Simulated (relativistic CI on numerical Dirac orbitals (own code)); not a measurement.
**Electric-dipole lines of Ts42+**

Calculated at this level of theory: Dirac-Coulomb-Breit CI, separate exchange-only KLI orbitals for each configuration, a model potential for QED, unscaled Slater integrals (own radial code, finite nucleus).

Configuration list (outside the closed core [Kr] 4d10): 4f¹⁴5s²5p⁶5d⁷, 4f¹⁴5s²5p⁶5d⁶5f, 4f¹⁴5s²5p⁵5d⁸, 4f¹⁴5s²5p⁴5d⁹, 4f¹⁴5s²5p⁶5d⁶5g, 4f¹⁴5s²5p⁶5d⁶6s, 4f¹⁴5s5p⁶5d⁸, 4f¹⁴5s²5p⁶5d⁵5f6s, 4f¹⁴5s²5p⁶5d⁵6s², 4f¹⁴5s²5p⁶5d⁶6p, 4f¹⁴5s²5p⁶5d⁵5g6s, 4f¹⁴5p⁶5d⁹, 4f¹⁴5s5p⁵5d⁹, 4f¹³5s²5p⁶5d⁸, 4f¹⁴5p⁶5d⁸6s. Levels of other configurations are missing.

```tsv
λ vac (Å)	Lower	Upper	A (s⁻¹)	E lower (cm⁻¹)	E upper (cm⁻¹)
39.568	4f¹⁴5s²5p⁶5d⁷ ²D5/2 [3]	4f¹⁴5s²5p⁶5d⁶5f ²D°5/2 [200]	1.06e+13	55466	2582730
39.602	4f¹⁴5s²5p⁶5d⁷ ²P3/2 [2]	4f¹⁴5s²5p⁶5d⁶5f ²P°1/2 [197]	1.06e+13	31821	2556952
39.611	4f¹⁴5s²5p⁶5d⁷ ²D5/2 [3]	4f¹⁴5s²5p⁶5d⁶5f ²F°7/2 [199]	1.12e+13	55466	2580010
39.633	4f¹⁴5s²5p⁶5d⁷ ⁴F9/2 [1]	4f¹⁴5s²5p⁶5d⁶5f ⁴D°7/2 [191]	9.52e+12	0	2523132
39.645	4f¹⁴5s²5p⁶5d⁷ ²P3/2 [2]	4f¹⁴5s²5p⁶5d⁶5f ²D°5/2 [196]	9.70e+12	31821	2554198
39.656	4f¹⁴5s²5p⁶5d⁷ ⁴F9/2 [1]	4f¹⁴5s²5p⁶5d⁶5f ²G°9/2 [190]	1.01e+13	0	2521705
39.675	4f¹⁴5s²5p⁶5d⁷ ²P3/2 [2]	4f¹⁴5s²5p⁶5d⁶5f ²P°3/2 [195]	8.99e+12	31821	2552287
39.709	4f¹⁴5s²5p⁶5d⁷ ⁴F9/2 [1]	4f¹⁴5s²5p⁶5d⁶5f ⁴G°11/2 [189]	1.11e+13	0	2518301
39.860	4f¹⁴5s²5p⁶5d⁷ ⁴F9/2 [1]	4f¹⁴5s²5p⁶5d⁶5f ⁴F°9/2 [186]	7.98e+11	0	2508761
39.931	4f¹⁴5s²5p⁶5d⁷ ⁴F9/2 [1]	4f¹⁴5s²5p⁶5d⁶5f ⁴D°7/2 [184]	9.13e+11	0	2504324
48.140	4f¹⁴5s²5p⁶5d⁷ ⁴P5/2 [7]	4f¹⁴5s²5p⁶5d⁶5f ⁴D°7/2 [184]	1.16e+12	427044	2504324
48.321	4f¹⁴5s²5p⁶5d⁷ ²H11/2 [9]	4f¹⁴5s²5p⁶5d⁶5f ²H°9/2 [188]	9.24e+11	441968	2511462
48.501	4f¹⁴5s²5p⁶5d⁷ ²H11/2 [9]	4f¹⁴5s²5p⁶5d⁶5f ⁴G°11/2 [183]	9.34e+11	441968	2503773
48.595	4f¹⁴5s²5p⁶5d⁷ ⁴F9/2 [5]	4f¹⁴5s²5p⁶5d⁶5f ²F°7/2 [171]	7.74e+11	415176	2473006
48.933	4f¹⁴5s²5p⁶5d⁷ ⁴F9/2 [5]	4f¹⁴5s²5p⁶5d⁶5f ⁴H°11/2 [165]	7.12e+11	415176	2458780
49.072	4f¹⁴5s²5p⁶5d⁷ ²H11/2 [9]	4f¹⁴5s²5p⁶5d⁶5f ²K°13/2 [174]	8.94e+11	441968	2479790
49.138	4f¹⁴5s²5p⁶5d⁷ ²D5/2 [3]	4f¹⁴5s²5p⁶5d⁶5f ⁴F°7/2 [54]	7.71e+11	55466	2090556
49.144	4f¹⁴5s²5p⁶5d⁷ ⁴F9/2 [1]	4f¹⁴5s²5p⁶5d⁶5f ⁴G°11/2 [47]	8.27e+11	0	2034834
49.470	4f¹⁴5s²5p⁶5d⁷ ⁴F9/2 [1]	4f¹⁴5s²5p⁶5d⁶5f ²G°9/2 [46]	7.40e+11	0	2021441
49.783	4f¹⁴5s²5p⁶5d⁷ ⁴F9/2 [1]	4f¹⁴5s²5p⁵5d⁸ ⁴D°7/2 [44]	6.93e+11	0	2008718
```

Terms are leading LS components. Brackets give the number of a level in order of energy, since labels repeat. The list gives strong lines, with weight on those to low levels, without lines whose two gauges differ by over a factor of 2.5, among the lowest 200 of 2980 levels, so that lines to higher ones, which can be the strongest, are missing. Levels whose partners in the same complex of configurations lie outside the list can be far off, and so can their lines. Rates are taken at the computed energies, electric ones in the length gauge.

At this charge energies of transitions that change n are usually good to better than 1 %, and those within a shell (Δn = 0) to a few per cent.

LS names give the leading component of a level, which can be under half, so a name can repeat, a term be missing and a line seem to break the LS rules.

The calculation behind this took 4.1 s of wall time on one thread (processor not recorded).
